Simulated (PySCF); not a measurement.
Isomers of C5H13FN2Si, mass 148.083 u with the commonest isotopes. Method used: PBE0/pcSseg-1 in PySCF (dipole) on a GFN2-xTB geometry, gas phase. One conformer each, none proved a minimum here; rigid rotors.

Question: Order these by radius of gyration √(Σ m r²/M), largest first.
A. `[NH2:1][Si@H:2]([F:3])[NH:4][CH2:5][CH:6]1[CH2:7][CH2:8][CH2:9]1` with H–N1–Si2–F3 178° and -42°, N1–Si2–N4–C5 -67°, Si2–N4–C5–C6 88°, N4–C5–C6–C7 177°, C5–C6–C7–C8 -130°, C6–C7–C8–C9 10°, C7–C8–C9–C6 -10°, C5–C6–C9–C8 130°
B. `[CH3:1][CH2:2][Si@@H:3]1[NH:4][CH2:5][C@H:6]([CH2:7][F:8])[NH:9]1` with C1–C2–Si3–N4 -178°, C5–C6–C7–F8 63°, C2–Si3–N4–C5 -115°, Si3–N4–C5–C6 -21°, N4–C5–C6–C7 156°, C5–C6–N9–Si3 -35°
C. `[CH3:1][C@:2]1([CH2:3][CH2:4][F:5])[CH2:6][NH:7][SiH2:8][NH:9]1` with C1–C2–C3–C4 -172°, C2–C3–C4–F5 88°, C1–C2–C6–N7 -143°, C2–C6–N7–Si8 27°, C6–N7–Si8–N9 -17°, N7–Si8–N9–C2 1°
D. `[NH2:1][CH2:2][C@@H:3]1[CH2:4][CH2:5][C@@H:6]1[NH:7][SiH2:8][F:9]` with H–N1–C2–C3 177° and -64°, N1–C2–C3–C4 54°, C5–C6–N7–Si8 93°, C6–N7–Si8–F9 48°, C2–C3–C4–C5 -108°, C3–C4–C5–C6 -10°, C4–C5–C6–N7 131°, C2–C3–C6–C5 108°

Answer: A (2.526 Å), B (2.436 Å), D (2.310 Å), C (2.051 Å).

Question: Order these by rotational constant B, smallest first.
A. `[CH3:1][CH2:2][Si@@H:3]1[NH:4][CH2:5][C@H:6]([CH2:7][F:8])[NH:9]1` with C1–C2–Si3–N4 -178°, C5–C6–C7–F8 63°, C2–Si3–N4–C5 -115°, Si3–N4–C5–C6 -21°, N4–C5–C6–C7 156°, C5–C6–N9–Si3 -35°
B. `[NH2:1][CH2:2][C@@H:3]1[CH2:4][CH2:5][C@@H:6]1[NH:7][SiH2:8][F:9]` with H–N1–C2–C3 177° and -64°, N1–C2–C3–C4 54°, C5–C6–N7–Si8 93°, C6–N7–Si8–F9 48°, C2–C3–C4–C5 -108°, C3–C4–C5–C6 -10°, C4–C5–C6–N7 131°, C2–C3–C6–C5 108°
C. `[CH3:1][C@:2]1([CH2:3][CH2:4][F:5])[CH2:6][NH:7][SiH2:8][NH:9]1` with C1–C2–C3–C4 -172°, C2–C3–C4–F5 88°, C1–C2–C6–N7 -143°, C2–C6–N7–Si8 27°, C6–N7–Si8–N9 -17°, N7–Si8–N9–C2 1°
D. `[NH2:1][Si@H:2]([F:3])[NH:4][CH2:5][CH:6]1[CH2:7][CH2:8][CH2:9]1` with H–N1–Si2–F3 178° and -42°, N1–Si2–N4–C5 -67°, Si2–N4–C5–C6 88°, N4–C5–C6–C7 177°, C5–C6–C7–C8 -130°, C6–C7–C8–C9 10°, C7–C8–C9–C6 -10°, C5–C6–C9–C8 130°

Answer: D (591.8 MHz), A (675.0 MHz), B (786.1 MHz), C (1212 MHz).

Question: Order these by rotational constant A, largest first.
A. `[NH2:1][CH2:2][C@@H:3]1[CH2:4][CH2:5][C@@H:6]1[NH:7][SiH2:8][F:9]` with H–N1–C2–C3 177° and -64°, N1–C2–C3–C4 54°, C5–C6–N7–Si8 93°, C6–N7–Si8–F9 48°, C2–C3–C4–C5 -108°, C3–C4–C5–C6 -10°, C4–C5–C6–N7 131°, C2–C3–C6–C5 108°
B. `[NH2:1][Si@H:2]([F:3])[NH:4][CH2:5][CH:6]1[CH2:7][CH2:8][CH2:9]1` with H–N1–Si2–F3 178° and -42°, N1–Si2–N4–C5 -67°, Si2–N4–C5–C6 88°, N4–C5–C6–C7 177°, C5–C6–C7–C8 -130°, C6–C7–C8–C9 10°, C7–C8–C9–C6 -10°, C5–C6–C9–C8 130°
C. `[CH3:1][C@:2]1([CH2:3][CH2:4][F:5])[CH2:6][NH:7][SiH2:8][NH:9]1` with C1–C2–C3–C4 -172°, C2–C3–C4–F5 88°, C1–C2–C6–N7 -143°, C2–C6–N7–Si8 27°, C6–N7–Si8–N9 -17°, N7–Si8–N9–C2 1°

Answer: B (3190 MHz), A (2361 MHz), C (1720 MHz).

```
                    SMILES  point group  Ia (u·Å²)  Ib (u·Å²)  Ic (u·Å²)      κ  μa (D)  μb (D)  μc (D)
NC[C@@H]1CC[C@@H]1N[SiH2]F           C1     214.03     642.87     723.86  -0.89    3.66    1.17    1.02
        N[Si@H](F)NCC1CCC1           C1     158.43     853.98     876.73  -0.99    1.86    1.80    0.76
   CC[Si@@H]1NC[C@H](CF)N1           C1     161.13     748.69     847.11  -0.94    1.61    0.64    0.55
     C[C@]1(CCF)CN[SiH2]N1           C1     293.81     416.96     534.71  -0.31    0.79    1.21    0.75
```

Cost: 4 timed runs behind this (PBE0/pcSseg-1 NMR shielding; inputs of 22 atoms) took 54 s to 1.9 min of wall time each, on one thread of various Arm Neoverse and Intel Xeon processors. The hosts were shared with other jobs, which can slow a run.
